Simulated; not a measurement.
The numbers below are computed, except where a source is named.
All-electron atom: Ac III in [Rn] 7s1.

Code: a radial shooting solver on a logarithmic mesh with Libxc functionals. Model: non-relativistic Kohn-Sham, PBEsol, spin-polarised, spherical densities, point nucleus; open shells are filled with parallel spins first (spin-orbit coupling, left out, can overturn this in heavy ions); relativity is left out, which matters for an element this heavy.

Energy parts (hartree):
total: -23720.4519
kinetic: 23715.0652
electron-nucleus: -56245.6517
Hartree: 9217.0440
exchange-correlation: -406.9095

Orbitals (lengths in bohr, moments of r in powers of bohr; r(90%) holds 90 % of the orbital's charge):
| orbital | occ. | eigenvalue (hartree) | <r> | <r^4> | r(90%) |
|---|---|---|---|---|---|
| 1s up | 1 | -3444.826 | 0.01700 | 3.750e-07 | 0.0302 |
| 1s down | 1 | -3444.826 | 0.01700 | 3.750e-07 | 0.0302 |
| 2s up | 1 | -593.2939 | 0.07124 | 0.00005905 | 0.109 |
| 2s down | 1 | -593.2937 | 0.07124 | 0.00005905 | 0.109 |
| 2p up | 3 | -573.3276 | 0.06009 | 0.00003667 | 0.0969 |
| 2p down | 3 | -573.3275 | 0.06009 | 0.00003667 | 0.0969 |
| 3s up | 1 | -147.8729 | 0.1779 | 0.001923 | 0.259 |
| 3s down | 1 | -147.8727 | 0.1779 | 0.001923 | 0.259 |
| 3p up | 3 | -138.1780 | 0.1688 | 0.001674 | 0.251 |
| 3p down | 3 | -138.1779 | 0.1688 | 0.001674 | 0.251 |
| 3d up | 5 | -120.0547 | 0.1465 | 0.001078 | 0.226 |
| 3d down | 5 | -120.0545 | 0.1465 | 0.001078 | 0.226 |
| 4s up | 1 | -36.70458 | 0.3824 | 0.03842 | 0.545 |
| 4s down | 1 | -36.70428 | 0.3824 | 0.03842 | 0.545 |
| 4p up | 3 | -32.29517 | 0.3826 | 0.03991 | 0.551 |
| 4p down | 3 | -32.29487 | 0.3826 | 0.03991 | 0.551 |
| 4d up | 5 | -24.09177 | 0.3806 | 0.04261 | 0.562 |
| 4d down | 5 | -24.09146 | 0.3806 | 0.04261 | 0.562 |
| 4f up | 7 | -12.78910 | 0.3720 | 0.04728 | 0.577 |
| 4f down | 7 | -12.78879 | 0.3720 | 0.04728 | 0.577 |
| 5s up | 1 | -8.23436 | 0.8024 | 0.7244 | 1.13 |
| 5s down | 1 | -8.23363 | 0.8024 | 0.7242 | 1.13 |
| 5p up | 3 | -6.58346 | 0.8412 | 0.8997 | 1.20 |
| 5p down | 3 | -6.58264 | 0.8411 | 0.8994 | 1.20 |
| 5d up | 5 | -3.73761 | 0.9511 | 1.596 | 1.38 |
| 5d down | 5 | -3.73646 | 0.9510 | 1.595 | 1.38 |
| 6s up | 1 | -1.69863 | 1.784 | 17.88 | 2.53 |
| 6s down | 1 | -1.69516 | 1.781 | 17.66 | 2.52 |
| 6p up | 3 | -1.24008 | 1.997 | 29.10 | 2.86 |
| 6p down | 3 | -1.23485 | 1.988 | 28.31 | 2.84 |
| 7s up | 1 | -0.50392 | 4.023 | 444.8 | 5.64 |
| 7s down | 0 | -0.47062 | 3.963 | 419.9 | 5.55 |

The highest occupied level is 7s up at -13.712 eV. The spin density at the nucleus is 12.91 e/bohr^3 (1s 0.03, 2s 0.01, 3s 0.00, 4s -0.01, 5s -0.01, 6s -0.19, 7s 13.09). The density falls to 0.001 e/bohr^3 at r = 4.71 bohr.

Cost: the calculation behind this took 0.27 s of wall time on one thread (processor not recorded).
